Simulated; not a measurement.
Reactions of C$_{2}$H$_{10}$AlBSi, SMILES `C[SiH2][B](C)[AlH2]`.

Program: an electronic-structure code. Geometries: PBE0-D4/def2-TZVP. ΔE: electronic, gas phase. CBS: MP2 limit from def2 TZ/QZ plus the TZ coupled-cluster correction, frozen cores. This one scheme is used for every species. Functionals use def2-TZVPP. B3LYP here is the variant with VWN-RPA as its local correlation; programs differ in this. Elements past krypton have def2 core potentials. For Ge, Sn, Te outer-core shells are correlated without core-valence functions, which leaves a few kJ/mol of doubt a bond. Scalar relativity is left out up to krypton. One conformer a species, not always the lowest. Close contacts that the SMILES don't draw, and that count in the energies: S···Al 2.54 Å in `[AlH2][O]CS`.

| reaction | CCSD/CBS(def2) (kcal/mol) | B3LYP-D4 (kcal/mol) | HF/CBS(def2) (kcal/mol) | CCSD(T)/CBS(def2) (kcal/mol) |
| --- | --- | --- | --- | --- |
| `C[SiH2][B](C)[AlH2]` + `C1N[SiH2]1` → `[AlH2][N]1C[SiH2]1` + `CB[SiH2]C` | -34.6 | -34.5 | -38.5 | -34.2 |
| `C[SiH2][B](C)[AlH2]` + `BN` → `C[BH][AlH2]` + `BN[SiH2]C` | -14.3 | -12.6 | -19.2 | -13.5 |
| `C[SiH2][B](C)[AlH2]` + `B[N](C)[GeH3]` → `BN(C)[SiH2]C` + `C[B]([AlH2])[GeH3]` | -14.4 | -13.7 | -14.1 | -14.2 |
| `C[SiH2][B](C)[AlH2]` + `[GeH3][SnH3]` → `C[SiH2][SnH3]` + `C[B]([AlH2])[GeH3]` | 1.0 | 2.0 | 2.4 | 0.9 |
| `C[SiH2][B](C)[AlH2]` + `N[SiH2]F` → `F[SiH2][NH][AlH2]` + `CB[SiH2]C` | -31.9 | -31.1 | -35.0 | -31.6 |
| `C[SiH2][B](C)[AlH2]` + `OB(O)O` → `C[SiH2]OB(O)O` + `C[BH][AlH2]` | -27.4 | -26.4 | -33.9 | -26.3 |
| `C[SiH2][B](C)[AlH2]` + `OB(O)[TeH]` → `C[SiH2][Te]B(O)O` + `C[BH][AlH2]` | -20.8 | -19.0 | -22.5 | -20.5 |
| `C[SiH2][B](C)[AlH2]` + `FB[SiH3]` → `C[SiH2]B[SiH3]` + `C[B](F)[AlH2]` | -1.8 | -1.3 | -2.8 | -1.4 |
| `C[SiH2][B](C)[AlH2]` + `OCS` → `[AlH2][O]CS` + `CB[SiH2]C` | -45.2 | -45.8 | -46.5 | -45.6 |
| `C[SiH2][B](C)[AlH2]` + HCl → `[AlH2][Cl]` + `CB[SiH2]C` | -47.3 | -46.1 | -52.7 | -46.4 |

Largest T1 diagnostic: 0.014, for `FB[SiH3]`.

Wall times of runs on species here (2 to 15 atoms): PBE0-D4/def2-TZVPP single point (25 runs), 0.2 to 5 s each on 2 to 4 threads, plus one NVIDIA H100 GPU for 2 of the runs; PBE0-D4/def2-TZVP vibrational analysis (18 runs), 1.5 s to 3.9 min each on 2 to 4 threads, plus one NVIDIA H100 GPU for one of the runs. They ran on various AMD EPYC, Arm Neoverse and Intel Xeon processors (where recorded). Some hosts and some GPUs were shared, and the program was a development build.
